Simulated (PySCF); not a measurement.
## [Ra(N2)]2+: one run

[Ra(N2)]2+ (singlet). PySCF 2.14.0, RKS B3LYP, Ra CRENBL with ECP78, N def2-SVP; non-relativistic Hamiltonian with scalar-relativistic core potentials where named; density fitting; no spin-orbit coupling. Purpose: singlet excitations, Tamm-Dancoff B3LYP.

```python
mol = gto.M(atom='''
Ra     0.00000     0.00000    -0.49992
N      0.00000    -0.00000     2.50108
N      0.00000     0.00000     3.60471''',
    basis={'Ra': 'CRENBL', 'N': 'def2-SVP'},
    ecp={'Ra': 'CRENBL'},
    charge=2, spin=0)
mf = dft.RKS(mol, xc='B3LYP')
mf.grids.atom_grid = (50, 194)
mf = mf.density_fit()  # fitting sets: Ra AutoAux, N def2-universal-JKFIT
mf.conv_tol = 1e-08; mf.max_cycle = 55
mf.kernel(dm0)  # dm0: converged density of the relaxed state
td = mf.TDA(); td.nstates = 8; td.kernel()
```

Run from Python with OMP_NUM_THREADS=2; the lines above give its settings. Where DIIS fails, smearing, a level shift and second-order steps follow.
It took 9.6 s on 2 threads of AMD EPYC 7571 (shared host), from an already converged density.

**Question.** Where do the frontier levels lie, over both spins?

**Answer.** HOMO -20.51 eV, LUMO -11.26 eV. 

**Question.** What does the SCF print?

**Answer.** 
```
init E= -132.971161972245
cycle= 1 E= -132.971718668295  delta_E= -0.000557  |g|= 0.00831  |ddm|= 0.274
cycle= 2 E= -132.971722256454  delta_E= -3.59e-06  |g|= 0.00832  |ddm|= 0.0469
cycle= 3 E= -132.971731679331  delta_E= -9.42e-06  |g|= 0.00538  |ddm|= 0.0115
cycle= 4 E= -132.971737440513  delta_E= -5.76e-06  |g|= 0.000259  |ddm|= 0.0039
cycle= 5 E= -132.971737456692  delta_E= -1.62e-08  |g|= 3.63e-05  |ddm|= 0.000789
cycle= 6 E= -132.971737457  delta_E= -3.07e-10  |g|= 4.34e-06  |ddm|= 0.000187
Extra cycle  E= -132.971737457002  delta_E= -2.05e-12  |g|= 3.51e-06  |ddm|= 8.93e-06
converged SCF energy = -132.971737457002
```

**Question.** What are the Mulliken charges and spins?

**Answer.** 
```
atom  charge (e)  spin (e)
 Ra1       1.897     0.000
  N2      -0.069     0.000
  N3       0.173     0.000
```

**Question.** Which singlet excitations follow (Tamm-Dancoff, 8 states)?

**Answer.** 
```
state    eV  oscillator strength
    1  8.59               0.0107
    2  8.86               0.0015
    3  8.86               0.0015
    4  8.97               0.0000
    5  9.28               0.0000
    6  9.28               0.0000
    7  9.41               0.0019
    8  9.41               0.0019
```
Functionals without range separation put charge-transfer states too low; the basis has no diffuse functions.

The geometry was relaxed with r2SCAN (Ra CRENBL with ECP78, N def2-SVP).
